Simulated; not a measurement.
`[OH][Hf]([F])([F])[SH]` + `C#C` → `C#[C][Hf]([OH])([F])[F]` + H₂S  (formal exchange of groups at the Hf–S bond)

Program: an electronic-structure code. Geometries: PBE0-D4/def2-TZVP. ΔE: electronic, gas phase. CCSD(T)/CBS is the MP2 limit (def2-TZVPP, def2-QZVPP) plus CCSD(T) − MP2 in def2-TZVPP, frozen cores. This one scheme is used for every species. DFT in def2-TZVPP. def2 core potentials past Kr. For Hf outer-core shells are correlated without core-valence functions, which leaves a few kJ/mol of doubt a bond. One conformer a species, not always the lowest.

**Question.** Is it downhill or uphill in electronic energy at CCSD(T)/CBS, and by how much? (Best estimate.)

**Answer.** Computed: Uphill: ΔE = +0.59 eV.

**Question.** What do these levels give: PBE-D4, B97M-V, B2PLYP, LC-ωPBE, CCSD(T)/def2-SVP, SCS-MP2/def2-TZVPP? (An estimate is asked.)

**Answer.** Computed: PBE-D4 0.61, B97M-V 0.58, B2PLYP 0.58, LC-ωPBE 0.63, CCSD(T)/def2-SVP 0.50, SCS-MP2/def2-TZVPP 0.53 eV.

**Question.** What do rigid-rotor, harmonic-oscillator terms from PBE0-D4/def2-TZVP frequencies (298.15 K, 1 bar) make of the CCSD(T)/CBS value? (Estimate.)

**Answer.** The program gave: ΔZPE = -0.06 eV, ΔH = +0.54 eV, ΔS = 10 J/(mol·K), ΔG = +0.51 eV.

Largest T1 diagnostic among the species: 0.016.

Leaving LDA and LC-ωPBE aside and taking each functional with its dispersion term where it has one, the values, not all of them listed here, spread over 0.07 eV, from BLYP-D4 to r2SCAN0-D4. LDA lies +0.06 eV from PBE without D4. From BLYP to BHLYP (50 % exact exchange), in def2-TZVPP and without D4, ΔE moves by +0.03 eV. At CCSD(T), def2-SVP lies −0.09 eV from the extrapolated value and def2-TZVPP −0.05 eV.

Wall times of runs on species here (3 to 8 atoms): BLYP-D4/def2-TZVPP single point (4 runs), 0.2 to 2.2 s each on 2 to 4 threads; r2SCAN0-D4/def2-TZVPP single point (4 runs), 0.55 to 5.5 s each on 2 to 4 threads; CCSD(T)/def2-QZVPP single point (2 runs), 8 to 10 s each on 2 threads; CCSD(T)/def2-TZVPP single point (4 runs), 0.3 s to 4.4 min each on 2 to 4 threads. The processor was Arm Neoverse V2 (where recorded). Some hosts were shared, and the program was a development build.
